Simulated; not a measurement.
Cu(NH3)(SMe) (CH₆CuNS). Total charge 0; singlet. Geometry PBE0-D4/def2-SVP; atoms count from 1.

| atom | x (Å) | y (Å) | z (Å) |
| --- | --- | --- | --- |
| Cu1 | -0.581 | -0.410 | 0.489 |
| N2 | -1.702 | 0.684 | 1.669 |
| H3 | -2.288 | 1.342 | 1.152 |
| H4 | -1.152 | 1.235 | 2.330 |
| H5 | -2.333 | 0.104 | 2.226 |
| S6 | 0.593 | -1.682 | -0.763 |
| C7 | 1.681 | -0.496 | -1.626 |
| H8 | 1.118 | 0.227 | -2.237 |
| H9 | 2.333 | -1.066 | -2.305 |
| H10 | 2.330 | 0.063 | -0.934 |

Question: Estimate the Mulliken populations from the PBE0/def2-TZVP orbitals of the program.

Answer: 
| atom | charge (e) | d electrons |
| --- | --- | --- |
| Cu1 | 0.08 | 9.83 |
| N2 | -0.60 | – |
| H3 | 0.28 | – |
| H4 | 0.28 | – |
| H5 | 0.29 | – |
| S6 | -0.37 | – |
| C7 | -0.33 | – |
| H8 | 0.12 | – |
| H9 | 0.13 | – |
| H10 | 0.12 | – |
Mulliken values and Mayer orders depend strongly on the basis.

Question: And the Mayer bond orders between bonded heavy atoms (over 0.3)?

Answer: Cu1–N2 0.46 (1.96 Å); Cu1–S6 1.06 (2.14 Å); S6–C7 1.01 (1.83 Å).
